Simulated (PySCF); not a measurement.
Constitutional and geometric isomers with formula C3H8Si. Gas-phase values, no solvent. One relaxed conformer stands for each flexible species; it need not be the lowest. Strings in code marks are SMILES.

The S1–T1 gap (TDA) from two functionals at the same geometries (PBE0-D3(BJ)/def2-TZVP), both in PySCF: PBE-D3(BJ)/def2-TZVP and ωB97X-D3(BJ)/def2-TZVP. Excitations are Tamm–Dancoff values on a coarser integration grid. The basis has no diffuse functions, so Rydberg states are missing or too high.

| species | PBE-D3(BJ)/def2-TZVP (eV) | ωB97X-D3(BJ)/def2-TZVP (eV) |
|---|---|---|
| `C(C)C=[SiH2]` (C–C–C–Si torsion 119°) | 2.66 | 2.65 |
| `C/C=C/[SiH3]` | 2.27 | 2.85 |
| `C(=C/[SiH3])/C` | 2.18 | 2.70 |
| `C=CC[SiH3]` (C–C–C–Si torsion 106°) | 1.78 | 2.93 |

Over these rows, drawn at random from the members with no instability flagged (it was tested for open shells, ions and some series alone), PBE minus ωB97X-D3(BJ): mean -0.56 eV, from -1.15 eV to +0.02 eV.
